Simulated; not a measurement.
Results of a calculation; reference values are marked as such.
As, configuration [Ar] 3d10 4s2 4p3. Code: a radial shooting solver on a logarithmic mesh with Libxc functionals. Model: non-relativistic Kohn-Sham, PBE, spin-polarised, spherical densities, point nucleus; open shells are filled with parallel spins first.

X-ray form factor f0, the Fourier transform of the density (f0(0) = 33):

| sin(theta)/lambda (1/angstrom) | f0 (electrons) |
|---|---|
| 0.05 | 32.281 |
| 0.1 | 30.488 |
| 0.15 | 28.312 |
| 0.2 | 26.211 |
| 0.25 | 24.330 |
| 0.3 | 22.645 |
| 0.4 | 19.632 |
| 0.5 | 16.901 |
| 0.6 | 14.459 |
| 0.8 | 10.686 |
| 1 | 8.351 |
| 1.25 | 6.761 |
| 1.5 | 5.856 |
| 2 | 4.538 |

Time and hardware: the calculation behind this took 0.29 s of wall time on one thread (processor not recorded).
